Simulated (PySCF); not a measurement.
Sn(Me)(Cl)2 (CH3Cl2Sn), SMILES [CH3][Sn+]([Cl])[Cl], charge +1.

The structure is a stationary point at B3LYP-D3(BJ)/def2-SVP. The multiplicity is an assumed one; no other spin state was optimised. The isomer is the one that the SMILES or the coordinates give; other isomers of the formula were not compared. The def2 effective core potentials stand for the cores of Sn; spin–orbit coupling is left out.

All values below come from B3LYP-D3(BJ)/def2-SVP (PySCF 2.14.0).

Frequencies are harmonic and unscaled.

A small imaginary wavenumber (i) marks a very flat motion, where grid noise or a shallow saddle decides the sign.

Computed vibrational spectrum:
```tsv
mode	ν (cm⁻¹)	IR (km/mol)	Raman (Å⁴/amu)	depolarisation	moving atoms (share of kinetic energy)
1	16i	0.1	0.0	–	H 99 %
2	102	0.4	6.4	0.75	C 49 %, H 22 %, Cl 18 %, Sn 11 %
3	104	0.9	0.2	0.75	Sn 36 %, C 26 %, Cl 25 %, H 13 %
4	112	7.3	4.9	0.75	Cl 80 %, Sn 18 %
5	382	21.8	44.3	0.10	Cl 78 %, C 14 %
6	426	46.3	9.9	0.75	Cl 71 %, Sn 28 %
7	495	0.4	24.8	0.35	C 63 %, Sn 18 %, H 11 %
8	797	13.2	0.0	–	H 87 %, C 13 %
9	824	35.4	1.1	0.75	H 86 %, C 14 %
10	1201	21.3	16.7	0.21	H 87 %, C 13 %
11	1399	8.5	6.8	0.74	H 95 %
12	1401	12.3	5.8	0.75	H 95 %
13	3047	26.9	168.2	0.02	H 98 %
14	3182	25.3	85.7	0.75	H 90 %, C 10 %
15	3202	28.4	82.8	0.75	H 90 %, C 10 %
```
